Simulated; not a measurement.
Reactions of C$_{2}$HClF$_{2}$O, SMILES `O=CC(F)(F)Cl`.

Calculated with an electronic-structure code (gas phase, PBE0-D4/def2-TZVP geometries, no zero-point term in ΔE). CBS: MP2 limit from def2 TZ/QZ plus the TZ coupled-cluster correction, frozen cores. This one scheme is used for every species, atoms too. DFT in def2-TZVPP. B3LYP here is the variant with VWN-RPA as its local correlation; programs differ in this. No spin–orbit coupling; open shells (•) take unrestricted orbitals. Spin–orbit coupling would lower the free atoms: a little for C, Cl, F, O. For Br outer-core shells are correlated without core-valence functions, so the limit isn't a true one: a few kJ/mol of doubt a bond, and 10 to 20 or more in all where bonds break to atoms. Scalar relativity is left out up to krypton. Each species was taken in one conformer, which may not be the lowest.

```
                                                     reaction  CCSD(T)/CBS(def2) (kcal/mol)
    `O=CC(F)(F)Cl` + `OC[SiH2]O` → `O=CO[SiH2]CO` + `FC(F)Cl`                         -13.8
             `O=CC(F)(F)Cl` + SiH₄ → `O=CC(F)(F)[SiH3]` + HCl                          -7.3
           `O=CC(F)(F)Cl` + ethylene → `C=CC(F)(F)Cl` + `C=O`                          -2.2
`O=CC(F)(F)Cl` + `C=CN[SiH3]` → `C=CN([SiH3])C=O` + `FC(F)Cl`                         -16.7
                 `O=CC(F)(F)Cl` + HBr → `FC(F)(Cl)Br` + `C=O`                             ?
                   `O=CC(F)(F)Cl` + CH₄ → `CC(F)(F)C=O` + HCl                         -11.6
                 `O=CC(F)(F)Cl` → 2 C• + Cl• + 2 F• + H• + O•                             ?
```

Fill in the missing values. (An estimate is asked.)

The program gave: `O=CC(F)(F)Cl` + HBr → `FC(F)(Cl)Br` + `C=O`: +12.9 kcal/mol; `O=CC(F)(F)Cl` → 2 C• + Cl• + 2 F• + H• + O•: +670.0 kcal/mol.

Largest T1 diagnostic: 0.015, for `C=O`.

Wall-clock times of runs on species here (2 to 13 atoms): PBE0-D4/def2-TZVPP single point (16 runs), 0.2 to 11 s each on 2 to 4 threads; CCSD(T)/def2-TZVPP single point (16 runs), 0.25 s to 5.6 min each on 2 to 4 threads, plus one NVIDIA H100 GPU for one of the runs. They ran on various AMD EPYC, Arm Neoverse and Intel Xeon processors (where recorded). Some hosts and some GPUs were shared, and the program was a development build.
